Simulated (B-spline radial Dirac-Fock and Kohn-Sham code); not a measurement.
## Electron momentum distribution of Pa²⁷⁺: Compton profiles

System: the Pa²⁷⁺ ion, [Kr] 4d10 4f14 5s2 5p2.

Input of the calculation (task.json; shells as n, l, electrons):

```json
{"items": [{
  "Z": 91,
  "q": 27,
  "cfg": [[1, 0, 2], [2, 0, 2], [2, 1, 6], [3, 0, 2], [3, 1, 6], [3, 2, 10], [4, 0, 2], [4, 1, 6], [4, 2, 10], [4, 3, 14], [5, 0, 2], [5, 1, 2]],
  "A": 231,
  "rrms": 5.6995,
  "do": ["scatter"],
  "s": [0.0, 0.05, 0.1, 0.15, 0.2, 0.25, 0.3, 0.35, 0.4, 0.45, 0.5, 0.6, 0.7, 0.8, 0.9, 1.0, 1.1, 1.2, 1.4, 1.6, 1.8, 2.0, 2.5, 3.0, 3.5, 4.0, 5.0, 6.0],
  "pz": [0, 0.1, 0.14, 0.21, 0.3, 0.44, 0.63, 0.91, 1.3, 1.9, 2.7, 4.0, 5.7, 8.2, 12.0, 17.0, 25.0, 36.0, 52.0, 75.0, 110.0],
  "hv_scatter": [5000, 8047.8, 30000, 50000, 100000, 200000, 500000, 1000000]
}]}
```

Command: `python xray_run.py task.json out`

These are calculated numbers from a B-spline atomic structure program; the model is the impulse approximation on configuration-average Dirac-Fock orbitals. pz is in atomic units of momentum; subshell profiles are per electron, for a selection of subshells; open shells are spread over both j values by their weights.

```
  pz   J total   J 3s1/2   J 3p1/2   J 5p1/2   J 5p3/2
   0     3.410    0.0592    0.0345     0.138     0.147
 0.3     3.399    0.0591    0.0345     0.138     0.147
0.44     3.386    0.0590    0.0345     0.138     0.147
0.63     3.361    0.0588    0.0345     0.138     0.147
0.91     3.309    0.0584    0.0345     0.136     0.145
 1.3     3.215    0.0575    0.0345     0.132     0.139
 1.9     3.037    0.0557    0.0345     0.116     0.119
 2.7     2.792    0.0523    0.0344    0.0818    0.0771
   4     2.461    0.0451    0.0340    0.0301    0.0256
 5.7     2.046    0.0342    0.0326    0.0138    0.0156
 8.2     1.398    0.0196    0.0284   0.00985   0.00831
  12    0.7772   0.00746    0.0187   0.00177   0.00174
  17    0.4146   0.00457   0.00760   0.00130   0.00125
  25    0.1840   0.00365   0.00163  0.000286  0.000184
  36   0.07610  0.000996   0.00125  8.32e-05  0.000113
  52   0.02825  0.000159  0.000741  5.89e-05  5.18e-05
  75   0.01021  0.000133  0.000220  1.81e-05  1.03e-05
 110  0.003365  6.56e-05  4.15e-05  3.38e-06  1.19e-06
```

J(0) = 3.410. The 5s1/2 subshell gives the largest part, 12 %.

Mean momentum ⟨p⟩ by subshell (a.u.): 1s1/2 109, 2s1/2 38.8, 2p1/2 50.3, 2p3/2 40.8, 3s1/2 19.3, 3p1/2 22.9, 3p3/2 20.1, 3d3/2 24.1, 3d5/2 23.3, 4s1/2 10.4, 4p1/2 11.6, 4p3/2 10.5, 4d3/2 11.8, 4d5/2 11.5, 4f5/2 12.6, 4f7/2 12.4, 5s1/2 5.84, 5p1/2 6.35, 5p3/2 5.92.
